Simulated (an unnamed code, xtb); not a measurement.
**Relative energy of two structures of CH3AlFO+**

We compare X, a singlet given by its coordinates, with Y, a singlet given by its coordinates. Both are isolated ions in the gas phase, relaxed with B3LYP-D3(BJ)/def2-SVP.

X (Å):

```xyz
7

C    -0.1679   -2.0219    0.0536
Al   -0.2843    0.8779   -0.8133
F    -0.3465    2.4244   -1.2758
O    -0.2229   -0.6493   -0.3565
H    -0.6903   -2.1211    1.0140
H     0.8853   -2.3131    0.1598
H    -0.6583   -2.6358   -0.7131
```

Close contacts (Å): C1–O4 1.43, Al2–F3 1.62, Al2–O4 1.60, C1–H5 1.10, C1–H6 1.10, C1–H7 1.10.

Y (Å):

```json
{"atom": "C", "x (Å)": "-1.0548", "y (Å)": "-1.1916", "z (Å)": "-0.4508"}
{"atom": "Al", "x (Å)": "0.4283", "y (Å)": "-0.0898", "z (Å)": "-0.9181"}
{"atom": "F", "x (Å)": "1.6227", "y (Å)": "0.8929", "z (Å)": "-1.4125"}
{"atom": "O", "x (Å)": "0.2223", "y (Å)": "-1.2783", "z (Å)": "0.4262"}
{"atom": "H", "x (Å)": "-1.2505", "y (Å)": "-2.1552", "z (Å)": "-0.9380"}
{"atom": "H", "x (Å)": "-1.9012", "y (Å)": "-0.8212", "z (Å)": "0.1415"}
{"atom": "H", "x (Å)": "0.2908", "y (Å)": "-1.8693", "z (Å)": "1.1979"}
```

Close contacts (Å): C1–Al2 1.91, C1–O4 1.55, Al2–F3 1.62, Al2–O4 1.81, C1–H5 1.10, C1–H6 1.10, O4–H7 0.97.

Runs give these differences E(Y) − E(X): GFN2-xTB +52.8 kJ/mol; HF/STO-3G +31.8 kJ/mol (at GFN2-xTB geometries); r2SCAN-D4/def2-SVP +42.6 kJ/mol (at GFN2-xTB geometries).

Problem. Estimate E(Y) − E(X) at the level CCSD(T)/def2-TZVP.

Solution. Calculated at CCSD(T)/def2-TZVP: E(Y) − E(X) = +61.5 kJ/mol, so structure X lies lower.

The same difference at several levels:

| level | geometry | E(Y) − E(X) (kJ/mol) | departure from the last row (kJ/mol) | job, with rough time for the two |
| --- | --- | --- | --- | --- |
| GFN2-xTB | GFN2-xTB | +52.8 | −8.7 | optimisation |
| HF/STO-3G | GFN2-xTB | +31.8 | −29.8 | single point, 1.5 s |
| r2SCAN-D4/def2-SVP | GFN2-xTB | +42.6 | −18.9 | single point, 9.3 s |
| B3LYP-D3(BJ)/def2-SVP | B3LYP-D3(BJ)/def2-SVP | +52.7 | −8.8 | optimisation, 1.8 min |
| HF/def2-TZVP | B3LYP-D3(BJ)/def2-SVP | +75.2 | +13.6 | part of the CCSD(T) run |
| MP2/def2-TZVP | B3LYP-D3(BJ)/def2-SVP | +68.9 | +7.3 | part of the CCSD(T) run |
| CCSD(T)/def2-TZVP | B3LYP-D3(BJ)/def2-SVP | +61.5 |  | single point, 2.8 min |

The levels shown agree on the order. The largest departure from CCSD(T)/def2-TZVP is that of HF/STO-3G, 29.8 kJ/mol.

With harmonic frequencies from B3LYP-D3(BJ)/def2-SVP (ideal gas, rigid rotor, one conformer each, 298.15 K, 1 atm): the zero-point term adds −3.9 kJ/mol; ΔH is +56.3 and ΔG +56.6 kJ/mol.

The correlated steps freeze 8 core orbitals. Programs: unnamed code, xtb 6.7.1; the last row on 1 thread of AMD EPYC (Zen 3) on a shared host.
